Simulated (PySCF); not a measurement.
Several species in one continuum solvent.

Level: B3LYP/def2-SVPD in PySCF, non-relativistic, each on one gas-phase PBE0-D3(BJ)/def2-SVP geometry that isn't relaxed in the solvent. The solvent is an IEF-PCM continuum (van der Waals radii × 1.2). The model holds no explicit solvent molecules, cavitation or dispersion.

Task: Order them by E(solvent) − E(gas) in water (ε = 78.36), most negative first (kJ/mol).
A. `[O:1]=[CH:2][O:3][CH2:4][C:5](=[O:6])[OH:7]` with O1–C2–O3–C4 -4°, C2–O3–C4–C5 -77°, O3–C4–C5–O6 -1°, C4–C5–O7–H 180°
B. `[O:1]=[CH:2][O:3][CH2:4][O:5][CH:6]=[O:7]` with O1–C2–O3–C4 2°, C2–O3–C4–O5 86°, O3–C4–O5–C6 88°, C4–O5–C6–O7 2°
C. `[CH3:1][S:2][SiH:3]1[CH2:4][CH2:5][O:6][CH2:7][CH2:8]1` with C1–S2–Si3–C4 64°, S2–Si3–C4–C5 74°, Si3–C4–C5–O6 56°, C4–C5–O6–C7 -74°, C5–O6–C7–C8 73°

Result: A (-43.6), B (-34.6), C (-21.2).

| SMILES | charge | ΔE (kJ/mol) | polarisation term (kJ/mol) | HOMO shift (eV) | dipole gas (D) | dipole solvent (D) | atoms | lowest singlet, gas (eV) | lowest singlet, solvent (eV) |
| --- | --- | --- | --- | --- | --- | --- | --- | --- | --- |
| O=COCC(=O)O | 0 | -43.6 | -50.6 | -0.03 | 2.45 | 3.27 | 11 | 5.90 | 6.01 |
| O=COCOC=O | 0 | -34.6 | -39.9 | +0.03 | 0.11 | 0.12 | 11 | 5.80 | 5.94 |
| CS[SiH]1CCOCC1 | 0 | -21.2 | -25.0 | -0.02 | 1.52 | 2.23 | 20 | 5.38 | 5.53 |

The polarisation term is half the interaction of the solute with the induced surface charges. Singlets are vertical TDDFT energies (frozen core, non-equilibrium response), the lowest in each medium.

Timing: 6 timed runs behind this (TDDFT B3LYP/def2-SVPD; inputs of 11 to 20 atoms) took 19 s to 7.1 min of wall time each (median 25 s), on one thread of various Arm Neoverse and Intel Xeon processors. The hosts were shared with other jobs, which can slow a run.
